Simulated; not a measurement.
Reaction (formal exchange of groups at the Si–S bond): `C[SiH2]SP` + `BBr` → `C[SiH2]BBr` + `PS`

Isolated molecules relaxed with PBE0-D4/def2-TZVP; ΔE leaves out vibrations. CCSD(T)/CBS adds triple-zeta CCSD(T) − MP2 to the extrapolated MP2 energy (def2 sets, frozen cores). This one scheme is used for every species. Functionals use def2-TZVPP. B3LYP here is the variant with VWN-RPA as its local correlation; programs differ in this. For Br outer-core shells are correlated without core-valence functions, which leaves a few kJ/mol of doubt a bond. Scalar relativity is left out up to krypton. One conformer a species, not always the lowest.

`C[SiH2]SP`:

Cartesian coordinates in Å:
```
C 1.097 -1.661 -0.469
Si 0.372 0.005 -0.050
S -1.742 -0.207 0.213
P -2.257 1.798 0.658
H 0.664 -2.053 -1.392
H 0.911 -2.379 0.333
H 2.178 -1.575 -0.607
H 0.954 0.549 1.207
H 0.618 0.992 -1.136
H -1.252 2.080 1.625
H -1.541 2.451 -0.382
```

`BBr`:

```xyz
4

B     0.098    0.062   -0.157
Br   -0.846   -0.540    1.367
H     1.134   -0.461   -0.411
H    -0.386    0.938   -0.799
```

`C[SiH2]BBr`:

```xyz
10

C    -0.445    1.286   -0.593
Si    0.203    0.138    0.735
B     0.400   -1.773    0.138
Br   -0.059   -2.291   -1.636
H     0.224    1.293   -1.457
H    -0.532    2.308   -0.219
H    -1.429    0.961   -0.937
H    -0.703    0.142    1.922
H     1.542    0.594    1.217
H     0.798   -2.659    0.831
```

`PS`:

Cartesian coordinates in Å:
```
P 0.284 -0.747 0.060
S -0.213 1.284 -0.262
H -0.983 -1.300 -0.260
H 0.030 -0.779 1.456
H 0.882 1.543 -0.993
```

| level | ΔE (kJ/mol) | difference from CCSD(T)/CBS |
| --- | --- | --- |
| PBE-D4 | 71.1 | -8.3 |
| r2SCAN-D4 | 77.1 | -2.3 |
| PBE0-D4 | 75.2 | -4.2 |
| B3LYP-D4 | 78.0 | -1.4 |
| ωB97X-V | 76.5 | -2.9 |
| ωB97M-V | 81.0 | 1.6 |
| B2PLYP | 79.0 | -0.4 |
| PBE | 68.1 | -11.3 |
| r2SCAN | 76.4 | -3.0 |
| PBE0 | 72.7 | -6.7 |
| B3LYP | 73.1 | -6.3 |
| HF/def2-TZVPP | 82.8 | 3.4 |
| MP2/def2-TZVPP | 87.9 | 8.5 |
| SCS-MP2/def2-TZVPP | 84.5 | 5.1 |
| CCSD/def2-TZVPP | 75.8 | -3.6 |
| CCSD(T)/def2-TZVPP | 76.7 | -2.7 |
| HF/def2-QZVPP | 83.0 | 3.6 |
| MP2/def2-QZVPP | 89.5 | 10.1 |
| SCS-MP2/def2-QZVPP | 86.1 | 6.7 |
| HF/CBS(def2) | 83.0 | 3.6 |
| MP2/CBS(def2) | 90.6 | 11.2 |
| CCSD/CBS(def2) | 78.6 | -0.8 |
| CCSD(T)/CBS | 79.4 | 0 |

Largest T1 diagnostic among the species: 0.012.

From PBE to PBE0 (25 % exact exchange), in def2-TZVPP and without D4, ΔE moves by +4.6 kJ/mol. The D4 term adds +4.9 kJ/mol with B3LYP and +2.5 kJ/mol with PBE0; it sums over pairs of atoms, weighted by their polarisabilities, and B3LYP, whose exchange is more repulsive, gets the larger term.

CCSD(T)/CBS has its own doubt, a few kJ/mol and more with outer-core shells, so smaller differences from it don't rank the levels.

Wall-clock times of runs on species here (4 to 11 atoms): PBE-D4/def2-TZVPP single point (4 runs), 0.95 to 2.3 s each on 2 to 4 threads; B3LYP-D4/def2-TZVPP single point (4 runs), 1.5 to 4.6 s each on 2 to 4 threads; wB97X-V/def2-TZVPP single point (4 runs), 3.1 to 7.5 s each on 2 to 4 threads; PBE0-D4/def2-TZVP relaxation (4 runs), 6 to 27 s each on 2 to 4 threads; PBE0-D4/def2-TZVP vibrational analysis (3 runs), 18 s to 1.8 min each on 2 to 4 threads; CCSD(T)/def2-QZVPP single point (2 runs), 42 to 47 s each on 2 threads. They ran on various Arm Neoverse and Intel Xeon processors (where recorded). Some hosts were shared with other jobs. The program was a development build.
